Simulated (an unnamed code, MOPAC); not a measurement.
Ge14H20 rod of 2 cages, neutral singlet in the gas phase. The geometry has D3d symmetry (within 0.05 Å) and had no frequency check at the DFT level, so a distortion to lower symmetry isn't ruled out.

Z-matrix (Å, degrees):
```
Ge
H 1 1.5617
Ge 1 2.4501 2 110.06
H 3 1.5573 1 109.91 2 -59.32
H 3 1.5573 4 107.94 1 -119.86
Ge 3 2.4488 4 109.84 5 -119.73
H 6 1.5612 3 109.48 4 59.28
Ge 6 2.4488 7 109.48 3 119.99
H 8 1.5573 6 109.83 7 -59.31
H 8 1.5573 9 107.95 6 -119.74
Ge 6 2.4488 7 109.48 8 120.02
H 11 1.5573 6 109.83 7 59.31
H 11 1.5573 12 107.95 6 119.74
Ge 8 2.4500 9 109.90 10 -119.87
H 14 1.5617 8 110.05 9 59.37
Ge 11 2.4500 12 109.90 13 119.87
H 16 1.5617 11 110.05 12 -59.37
Ge 16 2.4515 17 108.91 11 120.61
H 18 1.5617 16 108.91 17 -61.48
Ge 18 2.4501 19 110.06 16 -120.60
H 20 1.5573 18 109.91 19 59.32
H 20 1.5573 21 107.94 18 119.86
Ge 20 2.4488 21 109.84 22 119.73
H 23 1.5612 20 109.48 21 -59.28
Ge 23 2.4488 24 109.48 20 -119.99
H 25 1.5573 23 109.83 24 59.31
H 25 1.5573 26 107.95 23 119.74
Ge 23 2.4488 24 109.48 25 -120.02
H 28 1.5573 23 109.83 24 -59.31
H 28 1.5573 29 107.95 23 -119.74
Ge 25 2.4500 26 109.90 27 119.87
H 31 1.5617 25 110.05 26 -59.37
Ge 28 2.4500 29 109.90 30 -119.87
H 33 1.5617 28 110.05 29 59.37
```
Charge 0, spin multiplicity 1.

All levels are single points at this geometry (PBE-D3(BJ)/def2-SVP); Pople sets use spherical d functions. Orbital energies aren't observables, and empty levels follow the basis.

PBE-D3(BJ)/def2-SVP in the unnamed code gives HOMO (eV) = -6.09.

Q: Estimate the HOMO (eV) from each of these levels: PBE0-D3(BJ)/def2-SVP in the unnamed code; AM1 in MOPAC; PM3 in MOPAC; PM6 in MOPAC; PM7 in MOPAC.

A: 
```json
[
 {"level": "PBE0-D3(BJ)/def2-SVP in the unnamed code", "HOMO (eV)": "-7.04"},
 {"level": "AM1 in MOPAC", "HOMO (eV)": "-9.10"},
 {"level": "PM3 in MOPAC", "HOMO (eV)": "-10.50"},
 {"level": "PM6 in MOPAC", "HOMO (eV)": "-8.84"},
 {"level": "PM7 in MOPAC", "HOMO (eV)": "-9.54"}
]
```
